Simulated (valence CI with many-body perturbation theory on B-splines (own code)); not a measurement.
Which ion has this spectrum?

A relativistic CI+MBPT calculation for an atom or ion with 41 electrons gives these levels (cm⁻¹):

```csv
J,Parity,E,g
5/2,even,0,1.26
5/2,even,311049,1.33
7/2,even,357456,1.17
3/2,even,363968,1.14
11/2,even,367311,1.10
9/2,even,386252,1.13
5/2,even,400510,1.13
1/2,even,415646,1.75
7/2,even,416933,1.06
3/2,even,487527,0.80
5/2,even,663693,1.33
7/2,even,699792,1.21
11/2,even,705752,1.09
9/2,even,711606,1.14
```

The energies are calculated, and their last digits are not significant.

Which is it?
A. Ac48+
B. Pa50+
C. Ra47+
D. Fr46+

C. Ra47+, ground level (4d3/2^4 4d5/2) J=5/2.

Run time: the calculation behind this took 7.8 min of wall time on one thread of Intel Xeon at 2.3 GHz. The host was shared, so the time is rough.
